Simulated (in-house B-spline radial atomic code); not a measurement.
# Solving the quasi-particle equation for 6p of Rn

Configuration [Xe] 4f14 5d10 6s2 6p6, start Hartree-Fock; correlation leaves out the 5 deepest shells. Computed with a B-spline radial code for spherical atoms: all electrons, scalar-relativistic (spin-free one-electron X2C), finite nucleus, each spin shell either full or empty, empty states to l = 9 with an (l + 1/2)⁻⁴ tail; G0W0 by contour deformation at full frequency.

Spin-orbit coupling, left out, splits p levels strongly here.

Spin-orbit coupling splits this shell strongly; the level is its average.

At the mean-field level ε = -11.639 eV the matrix elements are Σx = -18.175 eV, v_xc = -18.175 eV and Σc(ε) = -0.68 eV, and the slope of the correlation self-energy is dΣc/dω = -0.0575. The quasi-particle energy solves E = ε + Σx − v_xc + Σc(E).

**Question.** What does the linearised equation give?

**Answer.** Z = 1/(1 − dΣc/dω) = 1/1.0575 = 0.9456. The first-order shift is Σx − v_xc + Σc(ε) = -18.175 − (-18.175) + (-0.68) = -0.680 eV, so E ≈ ε + Z × shift = -11.639 + 0.9456 × (-0.680) = -12.282 eV.

**Question.** How does that compare with the full solution and with static screening?

**Answer.** Solving the equation at full frequency dependence gives E = -12.282 eV, where Σc = -0.643 eV and the weight is 0.944; the linearised value is off by 0 meV. Leaving Z out would give -12.319 eV. Static COHSEX puts -2.273 eV in place of Σc and gives -13.912 eV, 1.63 eV deeper. The tabulated removal energy is 10.748 eV (NIST, measured); the run leaves out spin-orbit coupling, Breit and QED terms.

Time and hardware: the run behind this needed 7.9 s on one thread of Arm Neoverse N1. The host was shared, so the time is rough.
